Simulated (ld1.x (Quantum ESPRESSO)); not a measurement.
## Cutoff test, Re, TM

ld1.x (Quantum ESPRESSO) 7.5 input, shortened:

```
&input
   title='Re', zed=75., rel=1, dft='BLYP', iswitch=3,
   config='[Xe] 4f14 5d6 6s1 6p0'
 /
 &inputp
   pseudotype=2, tm=.true., lloc=1,
   nlcc=.true., rcore=0.60
 /
3
5S  1  0   2.00   0.00  1.45  1.45  0.0
5D  3  2   6.00   0.00  2.25  2.25  0.0
5P  2  1   6.00   0.00  1.15  1.15  0.0
 &test
   configts(1)='5s2 5p6 5d6 6s1 6p0'
 /
```

Occupied shells without a wave of their own: 6s. They enter only through the test configuration that unscreens the potential, and ld1.x also counts them in the model core charge.

The pseudo-atom Hamiltonian at the reference potential is diagonalised in spherical Bessel functions j_l(qr) that vanish at 20 bohr, with q² up to the cutoff. All-electron valence levels (Ry): 5s -6.1018, 6s -0.3859, 5d -0.2865, 5p -3.2988, 6p -0.0774.

Task: How do the lowest levels (Ry) of each channel move with the cutoff, and are there ghosts?

Result:

| cutoff (Ry) | s #1 | s #2 | d #1 | d #2 | p #1 | p #2 | f #1 | f #2 | Σ f·Δε (mRy) |
| --- | --- | --- | --- | --- | --- | --- | --- | --- | --- |
| 8 | -5.7191 | -0.3608 | -0.0133 | 0.0662 | -2.5200 | -0.0437 | 0.1026 | 0.2302 | 7126.9 |
| 21 | -5.9276 | -0.3855 | -0.2649 | 0.0546 | -3.1244 | -0.0714 | 0.1026 | 0.2301 | 1549.5 |
| 45 | -6.0836 | -0.4096 | -0.2864 | 0.0543 | -3.2649 | -0.0764 | 0.1026 | 0.2301 | 241.0 |
| 70 | -6.0980 | -0.4101 | -0.2865 | 0.0543 | -3.2934 | -0.0779 | 0.1026 | 0.2301 | 40.3 |
| 120 | -6.1015 | -0.4105 | -0.2865 | 0.0543 | -3.2982 | -0.0780 | 0.1026 | 0.2301 | 4.6 |
| 230 | -6.1018 | -0.4105 | -0.2865 | 0.0543 | -3.2988 | -0.0781 | 0.1026 | 0.2301 | 0.1 |
| 400 | -6.1018 | -0.4105 | -0.2865 | 0.0543 | -3.2988 | -0.0781 | 0.1026 | 0.2301 | 0.0 |

Result: no extra level below or beside the all-electron valence levels (s, d, p, f tested); 10 mRy is reached at 110 Ry and 1 mRy at 180 Ry.

The potential misses its own reference levels by up to 0.3 eV. ld1.x takes every shell without a wave as core, so the model core holds the 6s electrons as well and exchange and correlation see them twice. This cancels in the reference configuration, but the file is broken for other ones, and its errors say nothing about a proper core correction. Its largest configuration-test error is -1476 meV.

The calculation behind this needed 1.5 s of wall time on one thread (processor not recorded).
